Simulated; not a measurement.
The structure below was handed to an optimiser as a first guess. C2H10OSi2 (intended: SMILES COC[SiH2][SiH3]), positions of O2 and C3 exchanged.

```xyz
15

C      2.4670    -0.3377    -0.4203
O      0.4932    -0.3515     0.7565
C      1.2254     0.3076    -0.2520
Si    -1.1585     0.4953     0.9519
Si    -2.2938     0.3601    -0.9666
H      3.0718    -0.2990     0.5132
H      2.3316    -1.3910    -0.7530
H      3.0365     0.1927    -1.2108
H      1.0196    -0.2950     1.7353
H      0.2977    -1.4130     0.4848
H     -0.9477     1.9082     1.2997
H     -1.9236    -0.1659     2.0191
H     -2.5000    -1.0545    -1.3105
H     -1.5238     1.0168    -2.0333
H     -3.5954     1.0268    -0.8140
```
Charge 0, spin multiplicity 1.

Where does a relaxation with PBE0/def2-TZVP, restricted take it?

After 29 energy evaluations the energy has fallen by 145.9 kcal/mol and it rearranges. Against the start: No longer counted as bonds: O2–Si4 (1.87 → 2.78 Å). Newly counted as bonds: C3–Si4 (2.68 → 1.84 Å). The end point (C1): minimum.

Final geometry:
Bond lengths (Å): C1–C3 1.490, C1–H6 1.110, C1–H7 1.099, C1–H8 1.096, O2–C3 1.668, O2–H9 0.973, O2–H10 0.964, C3–Si4 1.835, Si4–Si5 2.343, Si4–H11 1.513, Si4–H12 1.491, Si5–H13 1.488, Si5–H14 1.492, Si5–H15 1.490; angles (°): C3–C1–H6 116.3, C3–C1–H7 113.8, C3–C1–H8 106.7, H6–C1–H7 107.7, H6–C1–H8 105.7, H7–C1–H8 105.8, C3–O2–H9 111.6, C3–O2–H10 103.6, H9–O2–H10 108.4, C1–C3–O2 103.5, C1–C3–Si4 121.8, O2–C3–Si4 104.9, C3–Si4–Si5 105.4, C3–Si4–H11 119.7, C3–Si4–H12 109.8, Si5–Si4–H11 107.3, Si5–Si4–H12 109.1, H11–Si4–H12 105.2, Si4–Si5–H13 111.8, Si4–Si5–H14 110.7, Si4–Si5–H15 110.9, H13–Si5–H14 107.8, H13–Si5–H15 108.1, H14–Si5–H15 107.3.

Another start of this set ends 70.2 kcal/mol lower at this level (the intended structure, SMILES COC[SiH2][SiH3]; C1). Bonds are judged by distance (1.2 times the sum of covalent radii, 1.32 for bridging hydrogen, 1.5 where pieces are held stiffly; atoms across a flat four-ring of two O, N, S or halogen bridges, and doubly bridged s-block atoms, are not joined).
